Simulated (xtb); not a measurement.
xtb input (GFN2-xTB):

```bash
xtb mol.xyz --gfn 2 --sp --chrg 1 --uhf 0
```
mol.xyz:
```
4

S     -0.21893664    -0.10620662     0.36855545
O      0.23046504     1.25696270    -0.16615744
O      0.11738981    -1.21182731    -0.44335922
H      0.72014738     1.33822274    -1.02075390
```

Output:

```
           -------------------------------------------------
          |                Calculation Setup                |
           -------------------------------------------------

           -------------------------------------------------
          |                 G F N 2 - x T B                 |
           -------------------------------------------------

        Reference                      10.1021/acs.jctc.8b01176
      * Hamiltonian:
        H0-scaling (s, p, d)           1.850000    2.230000    2.230000
        zeta-weighting                 0.500000
      * Dispersion:
        s8                             2.700000
        a1                             0.520000
        a2                             5.000000
        s9                             5.000000
      * Repulsion:
        kExp                           1.500000    1.000000
        rExp                           1.000000
      * Coulomb:
        alpha                          2.000000
        third order                    shell-resolved
        anisotropic                    true
        a3                             3.000000
        a5                             4.000000
        cn-shift                       1.200000
        cn-exp                         4.000000
        max-rad                        5.000000

          ...................................................
          :                      SETUP                      :
          :.................................................:
          :  # basis functions                  19          :
          :  # atomic orbitals                  18          :
          :  # shells                            8          :
          :  # electrons                        18          :
          :  max. iterations                   250          :
          :  Hamiltonian                  GFN2-xTB          :
          :  restarted?                      false          :
          :  GBSA solvation                  false          :
          :  PC potential                    false          :
          :  electronic temp.          300.0000000     K    :
          :  accuracy                    1.0000000          :
          :  -> integral cutoff          0.2500000E+02      :
          :  -> integral neglect         0.1000000E-07      :
          :  -> SCF convergence          0.1000000E-05 Eh   :
          :  -> wf. convergence          0.1000000E-03 e    :
          :  Broyden damping             0.4000000          :
          :  net charge                          1          :
          :  unpaired electrons                  0          :
          ...................................................

 iter      E             dE          RMSdq      gap      omega  full diag
   1    -11.4241973 -0.114242E+02  0.112E+01    5.08       0.0  T
   2    -11.4502918 -0.260945E-01  0.512E+00    4.37       1.0  T
   3    -11.4530926 -0.280083E-02  0.149E+00    4.20       1.0  T
   4    -11.4534605 -0.367872E-03  0.764E-01    4.25       1.0  T
   5    -11.4536160 -0.155513E-03  0.217E-01    4.33       1.0  T
   6    -11.4536212 -0.519330E-05  0.707E-02    4.33       1.0  T
   7    -11.4536220 -0.860835E-06  0.245E-02    4.34       2.0  T
   8    -11.4536228 -0.794961E-06  0.452E-03    4.34      11.1  T
   9    -11.4536228 -0.338795E-08  0.231E-03    4.34      21.6  T
  10    -11.4536228 -0.286869E-08  0.384E-04    4.34     130.2  T
  11    -11.4536228 -0.162821E-10  0.138E-04    4.34     362.7  T

   *** convergence criteria satisfied after 11 iterations ***

         #    Occupation            Energy/Eh            Energy/eV
      -------------------------------------------------------------
         1        2.0000           -1.0809504             -29.4142
       ...           ...                  ...                  ...
         3        2.0000           -0.9140287             -24.8720
         4        2.0000           -0.8460270             -23.0216
         5        2.0000           -0.8119072             -22.0931
         6        2.0000           -0.8039573             -21.8768
         7        2.0000           -0.7464404             -20.3117
         8        2.0000           -0.7451670             -20.2770
         9        2.0000           -0.7118877             -19.3714 (HOMO)
        10                         -0.5525403             -15.0354 (LUMO)
        11                         -0.4173006             -11.3553
        12                         -0.3816168             -10.3843
        13                         -0.2513114              -6.8385
        14                         -0.1573973              -4.2830
       ...                                ...                  ...
        18                          0.8901720              24.2228
      -------------------------------------------------------------
                  HL-Gap            0.1593474 Eh            4.3361 eV
             Fermi-level           -0.6322140 Eh          -17.2034 eV

 SCC (total)                   0 d,  0 h,  0 min,  0.005 sec
 SCC setup                      ...        0 min,  0.000 sec (  3.505%)
 Dispersion                     ...        0 min,  0.000 sec (  1.182%)
 classical contributions        ...        0 min,  0.000 sec (  0.607%)
 integral evaluation            ...        0 min,  0.001 sec ( 15.516%)
 iterations                     ...        0 min,  0.003 sec ( 54.351%)
 molecular gradient             ...        0 min,  0.001 sec ( 18.428%)
 printout                       ...        0 min,  0.000 sec (  5.843%)

         :::::::::::::::::::::::::::::::::::::::::::::::::::::
         ::                     SUMMARY                     ::
         :::::::::::::::::::::::::::::::::::::::::::::::::::::
         :: total energy             -11.403037682669 Eh    ::
         :: gradient norm              0.045594406454 Eh/a0 ::
         :: HOMO-LUMO gap              4.336063682577 eV    ::
         ::.................................................::
         :: SCC energy               -11.453622822412 Eh    ::
         :: -> isotropic ES            0.146470302089 Eh    ::
         :: -> anisotropic ES          0.006983193115 Eh    ::
         :: -> anisotropic XC          0.002348744733 Eh    ::
         :: -> dispersion             -0.001277606409 Eh    ::
         :: repulsion energy           0.050585139743 Eh    ::
         :: add. restraining           0.000000000000 Eh    ::
         :: total charge               1.000000000000 e     ::
         :::::::::::::::::::::::::::::::::::::::::::::::::::::

           -------------------------------------------------
          |                Property Printout                |
           -------------------------------------------------

    * Orbital Energies and Occupations

         #    Occupation            Energy/Eh            Energy/eV
      -------------------------------------------------------------
         1        2.0000           -1.0809504             -29.4142
         2        2.0000           -0.9686736             -26.3590
         3        2.0000           -0.9140287             -24.8720
         4        2.0000           -0.8460270             -23.0216
         5        2.0000           -0.8119072             -22.0931
         6        2.0000           -0.8039573             -21.8768
         7        2.0000           -0.7464404             -20.3117
         8        2.0000           -0.7451670             -20.2770
         9        2.0000           -0.7118877             -19.3714 (HOMO)
        10                         -0.5525403             -15.0354 (LUMO)
        11                         -0.4173006             -11.3553
        12                         -0.3816168             -10.3843
        13                         -0.2513114              -6.8385
Note: The following floating-point exceptions are signalling: IEEE_DENORMAL
normal termination of xtb
        14                         -0.1573973              -4.2830
        15                         -0.1491492              -4.0586
        16                         -0.1010744              -2.7504
        17                          0.3047191               8.2918
        18                          0.8901720              24.2228
      -------------------------------------------------------------
                  HL-Gap            0.1593474 Eh            4.3361 eV
             Fermi-level           -0.6322140 Eh          -17.2034 eV

     #   Z          covCN         q      C6AA      α(0)
     1  16 S        1.724     1.442    94.846    16.393
     2   8 O        1.661    -0.441    21.663     6.283
     3   8 O        0.860    -0.418    22.046     6.295
     4   1 H        0.807     0.417     0.453     1.057

 Mol. C6AA /au·bohr⁶  :        385.249846
 Mol. C8AA /au·bohr⁸  :      12495.976990
 Mol. α(0) /au        :         30.028965

Wiberg/Mayer (AO) data.
largest (>0.10) Wiberg bond orders for each atom

 ---------------------------------------------------------------------------
     #   Z sym  total        # sym  WBO       # sym  WBO       # sym  WBO
 ---------------------------------------------------------------------------
     1  16 S    3.495 --     3 O    2.106     2 O    1.367
     2   8 O    2.277 --     1 S    1.367     4 H    0.793     3 O    0.118
     3   8 O    2.234 --     1 S    2.106     2 O    0.118
     4   1 H    0.826 --     2 O    0.793
 ---------------------------------------------------------------------------

Topologies differ in total number of bonds
Writing topology from bond orders to xtbtopo.mol

molecular dipole:
                 x           y           z       tot (Debye)
 q only:       -0.313       0.676       0.688
   full:       -0.227       0.831       0.565       2.618
molecular quadrupole (traceless):
                xx          xy          yy          xz          yz          zz
 q only:        0.935       1.969      -3.370      -2.060      -4.067       2.435
  q+dip:        1.404       2.063      -4.506      -2.302      -4.517       3.102
   full:        1.831       2.143      -4.772      -1.878      -4.838       2.942

           -------------------------------------------------
          | TOTAL ENERGY              -11.403037682669 Eh   |
          | GRADIENT NORM               0.045594406454 Eh/α |
          | HOMO-LUMO GAP               4.336063682577 eV   |
           -------------------------------------------------

------------------------------------------------------------------------
------------------------------------------------------------------------
 total:
 SCF:
```

It need not be the lowest isomer of its formula.
